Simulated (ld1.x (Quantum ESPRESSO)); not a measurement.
# Pseudopotential generation for B (Z = 5): RRKJ, LDA (PZ), scalar-relativistic.

ld1.x (Quantum ESPRESSO) 7.5 was run on this input:

```
&input
   title='B', zed=5., rel=1, dft='PZ', iswitch=3,
   config='[He] 2s2 2p1 3d-2',
   nld=3, rlderiv=3.90, eminld=-3.0, emaxld=5.0, deld=0.02
 /
 &inputp
   pseudotype=2, tm=.false., rho0=0.01, lloc=1,
   nlcc=.true., new_core_ps=.true., rcore=1.05,
   file_pseudopw='B.UPF', file_wfcaegen='ae.wfc', file_wfcncgen='nc.wfc', file_beta='beta', file_chi='chi'
 /
3
2S  1  0   2.00   0.00  1.50  1.50  0.0
3D  3  2  -2.00   0.10  2.80  2.80  0.0
2P  2  1   1.00   0.00  3.60  3.60  0.0
 &test
   configts(1)='2s2 2p1'
 /
```

Command:

```bash
ld1.x < B.in > B.out
```

Output (shortened: banner, matrices, multipoles, cross overlaps and the repeated all-electron block are left out):

```
Program LD1 v.7.5
     --------------------------- All-electron run ----------------------------

     B
     scalar relativistic calculation

     atomic number is  5.00
     dft =PZ   lsd =0 sic =0 latt =0  beta=0.20 tr2=1.0E-14
     Exchange-correlation= PZ
                           (   1   1   0   0   0   0   0)
     mesh =1059 r(mesh) = 101.04461 a.u. xmin = -7.00 dx = 0.01250
     1 Ry =  13.60569312 eV, c = 137.03599908

     n l     nl                  e(Ry)          e(Ha)          e(eV)
     1 0     1S 1( 2.00)       -13.1316        -6.5658      -178.6638
     2 0     2S 1( 2.00)        -0.6901        -0.3451        -9.3898
     2 1     2P 1( 1.00)        -0.2734        -0.1367        -3.7204

     final scf error:  2.8E-15 reached in  32 iterations

     Etot =     -48.701118 Ry,     -24.350559 Ha,    -662.612468 eV

     Ekin =      48.362292 Ry,      24.181146 Ha,     658.002502 eV
     Encl =    -113.027233 Ry,     -56.513616 Ha,   -1537.813844 eV
     Eh   =      23.011419 Ry,      11.505709 Ha,     313.086301 eV
     Exc  =      -7.047596 Ry,      -3.523798 Ha,     -95.887428 eV

     normalization and overlap integrals

     s(1S/1S) =  1.000000  <r> =   0.3322  <r2> =    0.1500  r(max) =   0.2129
     s(2S/2S) =  1.000000  <r> =   1.9653  <r2> =    4.6702  r(max) =   1.5152
     s(2P/2P) =  1.000000  <r> =   2.2891  <r2> =    6.8012  r(max) =   1.5536

     ------------------------ End of All-electron run ------------------------

     --------------------- Generating NC pseudopotential ---------------------

      Generating local pot.: lloc=1, matching radius rcloc =   3.6000

      Computing core charge for nlcc:

       r > 1.05 : true rho core
      Core charge pseudized with two Bessel functions
      Integrated core pseudo-charge :   0.31

      Wfc   2S  rcut= 1.515  Estimated cut-off energy=       19.34 Ry
      Using 4 Bessel functions for this wfc, rho(0) = 0.010
      This function has    0 nodes for 0 < r <    1.515

      Wfc   3D  rcut= 2.831  Estimated cut-off energy=       27.70 Ry
      This function has    0 nodes for 0 < r <    2.831

     ------------------- End of pseudopotential generation -------------------

     Computing logarithmic derivative in   3.89359
     Computing logarithmic derivative in   3.89359
     Computing the partial wave expansion
     R is outside the sphere for l=    0 j= 0.00
       no projector for channel:   1
     R is outside the sphere for l=    2 j= 0.00

     ---------------------- Testing the pseudopotential ----------------------

     B
     scalar relativistic calculation

     atomic number is  5.00   valence charge is  3.00
     dft =PZ   lsd =0 sic =0 latt =0  beta=0.20 tr2=1.0E-14
     mesh =1059 r(mesh) = 101.04461 xmin = -7.00 dx = 0.01250

     n l     nl             e AE (Ry)        e PS (Ry)    De AE-PS (Ry)
     1 0     2S   1( 2.00)       -0.69014       -0.69014       -0.00000
     2 1     2P   1( 1.00)       -0.27344       -0.27344        0.00000

     eps = 8.1E-15  iter = 11

     Etot =     -48.701118 Ry,     -24.350559 Ha,    -662.612468 eV
     Etotps =    -5.389499 Ry,      -2.694749 Ha,     -73.327863 eV

     Ekin =       2.311799 Ry,       1.155900 Ha,      31.453629 eV
     Encl =     -10.783347 Ry,      -5.391673 Ha,    -146.714906 eV
     Ehrt =       3.919042 Ry,       1.959521 Ha,      53.321282 eV
     Ecxc =      -1.874409 Ry,      -0.937204 Ha,     -25.502630 eV
     (Ecc =      -0.257959 Ry,      -0.128979 Ha,      -3.509709 eV)
     Epseu=       1.037416 Ry,       0.518708 Ha,      14.114762 eV

     ---------------------- End of pseudopotential test ----------------------
```

Generation and configuration tests took about 0.97 s on one core of a shared server CPU.

Transferability test of the new file with ld1.x, input:

```
&input
   title='B', zed=5., rel=1, dft='PZ', iswitch=2,
   config='[He] 2s2 2p1 3d-2'
 /
 &test
   file_pseudo='B.UPF', nconf=10,
   configts(1)='2s2 2p1',
   configts(2)='2s2 2p0',
   configts(3)='2s1 2p0',
   configts(4)='2s2 2p0.5',
   configts(5)='2s1 2p2',
   configts(6)='2s1 2p1',
   configts(7)='2s0 2p3',
   configts(8)='2s2 2p1.3',
   configts(9)='2s2 2p1', lsdts(9)=1,
   configts(10)='2s1 2p0', lsdts(10)=1
 /
```

```bash
ld1.x < B.test.in > B.test.out
```

Pseudopotential blocks of its output, shortened (energy terms left out; the distinct warnings before each block abridged to one line each):

```
     ---------------------- Testing the pseudopotential ----------------------

     n l     nl             e AE (Ry)        e PS (Ry)    De AE-PS (Ry)
     1 0     2S   1( 2.00)       -0.69014       -0.69014       -0.00000
     2 1     2P   1( 1.00)       -0.27344       -0.27344        0.00000

     eps = 9.9E-17  iter = 12

     Etot =     -48.701118 Ry,     -24.350559 Ha,    -662.612468 eV
     Etotps =    -5.389498 Ry,      -2.694749 Ha,     -73.327862 eV

     ---------------------- End of pseudopotential test ----------------------

          ---------------------- Testing the pseudopotential ----------------------

     n l     nl             e AE (Ry)        e PS (Ry)    De AE-PS (Ry)
     1 0     2S   1( 2.00)       -1.42714       -1.40934       -0.01780  !
     2 1     2P   1( 0.00)       -0.98934       -0.95469       -0.03466  !

     eps = 1.8E-15  iter = 10

     Etot =     -48.089125 Ry,     -24.044563 Ha,    -654.285884 eV
     Etotps =    -4.788875 Ry,      -2.394437 Ha,     -65.155958 eV
     dEtot_ae =       0.611993 Ry
     dEtot_ps =       0.600624 Ry,   Delta E=       0.011369 Ry

     ---------------------- End of pseudopotential test ----------------------

          Warning: n=1, l=0 expected 0 nodes, found 1
     ---------------------- Testing the pseudopotential ----------------------

     n l     nl             e AE (Ry)        e PS (Ry)    De AE-PS (Ry)
     1 0     2S   1( 1.00)       -2.30349       -2.27204       -0.03145  !
     2 1     2P   1( 0.00)       -1.87553       -1.77832       -0.09721  !

     eps = 1.1E-15  iter =  9

     Etot =     -46.229265 Ry,     -23.114633 Ha,    -628.981198 eV
     Etotps =    -2.953272 Ry,      -1.476636 Ha,     -40.181318 eV
     dEtot_ae =       2.471853 Ry
     dEtot_ps =       2.436226 Ry,   Delta E=       0.035627 Ry

     ---------------------- End of pseudopotential test ----------------------

          ---------------------- Testing the pseudopotential ----------------------

     n l     nl             e AE (Ry)        e PS (Ry)    De AE-PS (Ry)
     1 0     2S   1( 2.00)       -1.03331       -1.03038       -0.00292
     2 1     2P   1( 0.50)       -0.60236       -0.59397       -0.00838  !

     eps = 1.1E-15  iter = 10

     Etot =     -48.484819 Ry,     -24.242409 Ha,    -659.669567 eV
     Etotps =    -5.174699 Ry,      -2.587350 Ha,     -70.405368 eV
     dEtot_ae =       0.216299 Ry
     dEtot_ps =       0.214799 Ry,   Delta E=       0.001500 Ry

     ---------------------- End of pseudopotential test ----------------------

          ---------------------- Testing the pseudopotential ----------------------

     n l     nl             e AE (Ry)        e PS (Ry)    De AE-PS (Ry)
     1 0     2S   1( 1.00)       -0.72416       -0.73518        0.01102  !
     2 1     2P   1( 2.00)       -0.30511       -0.31186        0.00675  !

     eps = 3.5E-15  iter =  9

     Etot =     -48.283209 Ry,     -24.141604 Ha,    -656.926520 eV
     Etotps =    -4.969424 Ry,      -2.484712 Ha,     -67.612461 eV
     dEtot_ae =       0.417910 Ry
     dEtot_ps =       0.420074 Ry,   Delta E=      -0.002165 Ry

     ---------------------- End of pseudopotential test ----------------------

          ---------------------- Testing the pseudopotential ----------------------

     n l     nl             e AE (Ry)        e PS (Ry)    De AE-PS (Ry)
     1 0     2S   1( 1.00)       -1.43301       -1.44784        0.01483  !
     2 1     2P   1( 1.00)       -0.99517       -0.98959       -0.00559  !

     eps = 9.2E-15  iter = 11

     Etot =     -47.651322 Ry,     -23.825661 Ha,    -648.329265 eV
     Etotps =    -4.332424 Ry,      -2.166212 Ha,     -58.945629 eV
     dEtot_ae =       1.049796 Ry
     dEtot_ps =       1.057075 Ry,   Delta E=      -0.007279 Ry

     ---------------------- End of pseudopotential test ----------------------

          ---------------------- Testing the pseudopotential ----------------------

     n l     nl             e AE (Ry)        e PS (Ry)    De AE-PS (Ry)
     1 0     2S   1( 0.00)       -0.75290       -0.77505        0.02215  !
     2 1     2P   1( 3.00)       -0.33189       -0.34582        0.01393  !

     eps = 5.9E-15  iter = 15

     Etot =     -47.863152 Ry,     -23.931576 Ha,    -651.211364 eV
     Etotps =    -4.543092 Ry,      -2.271546 Ha,     -61.811914 eV
     dEtot_ae =       0.837966 Ry
     dEtot_ps =       0.846407 Ry,   Delta E=      -0.008441 Ry

     ---------------------- End of pseudopotential test ----------------------

          ---------------------- Testing the pseudopotential ----------------------

     n l     nl             e AE (Ry)        e PS (Ry)    De AE-PS (Ry)
     1 0     2S   1( 2.00)       -0.51533       -0.51383       -0.00150
     2 1     2P   1( 1.30)       -0.10988       -0.10974       -0.00013

     eps = 7.0E-15  iter = 13

     Etot =     -48.757886 Ry,     -24.378943 Ha,    -663.384841 eV
     Etotps =    -5.446305 Ry,      -2.723153 Ha,     -74.100757 eV
     dEtot_ae =      -0.056768 Ry
     dEtot_ps =      -0.056807 Ry,   Delta E=       0.000038 Ry

     ---------------------- End of pseudopotential test ----------------------

          ---------------------- Testing the pseudopotential ----------------------

     n l     nl             e AE (Ry)        e PS (Ry)    De AE-PS (Ry)
     1 0     2S   1( 1.00)       -0.71900       -0.72038        0.00137
     2 1     2P   1( 1.00)       -0.29951       -0.30050        0.00099
     1 0     2S   2( 1.00)       -0.64200       -0.64174       -0.00027
     2 1     2P   2( 0.00)       -0.23024       -0.23051        0.00027

     eps = 6.8E-16  iter = 12

     Etot =     -48.718390 Ry,     -24.359195 Ha,    -662.847470 eV
     Etotps =    -5.406903 Ry,      -2.703452 Ha,     -73.564668 eV
     dEtot_ae =      -0.017272 Ry
     dEtot_ps =      -0.017405 Ry,   Delta E=       0.000133 Ry

     ---------------------- End of pseudopotential test ----------------------

          ---------------------- Testing the pseudopotential ----------------------

     n l     nl             e AE (Ry)        e PS (Ry)    De AE-PS (Ry)
     1 0     2S   1( 1.00)       -2.37896       -2.34788       -0.03108  !
     2 1     2P   1( 0.00)       -1.94657       -1.84973       -0.09684  !
     1 0     2S   2( 0.00)       -2.09168       -2.06316       -0.02852  !
     2 1     2P   2( 0.00)       -1.68047       -1.57432       -0.10615  !

     eps = 8.9E-15  iter = 13

     Etot =     -46.282797 Ry,     -23.141398 Ha,    -629.709529 eV
     Etotps =    -3.006918 Ry,      -1.503459 Ha,     -40.911203 eV
     dEtot_ae =       2.418321 Ry
     dEtot_ps =       2.382581 Ry,   Delta E=       0.035741 Ry

     ---------------------- End of pseudopotential test ----------------------
```
